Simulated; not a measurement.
Reaction (substitution at a C–C bond): `N=C[CH2][SnH3]` + NH₃ → `N[CH2][SnH3]` + `C=N`

Program: an electronic-structure code. Geometries: PBE0-D4/def2-TZVP. ΔE: electronic, gas phase. CBS: MP2 limit from def2 TZ/QZ plus the TZ coupled-cluster correction, frozen cores. This one scheme is used for every species. def2 core potentials past Kr. For Sn outer-core shells are correlated without core-valence functions, which leaves a few kJ/mol of doubt a bond. One conformer a species, not always the lowest.

| species | HF/def2-QZVPP energy (Eh) |
| --- | --- |
| `N=C[CH2][SnH3]` | -347.62538 |
| NH₃ | -56.22439 |
| `N[CH2][SnH3]` | -309.74459 |
| `C=N` | -94.07628 |

Work out ΔE.

ΔE = (-309.74459) + (-94.07628) − (-347.62538) − (-56.22439) = 0.02890 Eh = +0.79 eV. CCSD(T)/CBS gives +0.88 eV.

Largest T1 diagnostic among the species: 0.013.

In def2-TZVPP, CCSD(T) changes the Hartree–Fock value by +0.08 eV (the triples alone add +0.02 eV) and MP2 changes it by +0.16 eV. The D4 term adds +0.04 eV with B3LYP and +0.02 eV with PBE0; it sums over pairs of atoms, weighted by their polarisabilities, and B3LYP, whose exchange is more repulsive, gets the larger term.

B3LYP here is the variant with VWN-RPA as its local correlation; programs differ in this.

Wall-clock times of runs on species here (4 to 11 atoms): PBE0-D4/def2-TZVPP single point (4 runs), 0.46 to 2.7 s each; CCSD(T)/def2-TZVPP single point (4 runs), 1.6 s to 2.7 min each. They ran on 2 to 4 threads of various AMD EPYC and Arm Neoverse processors (where recorded). Some hosts were shared, so the times are rough. The program was a development build.
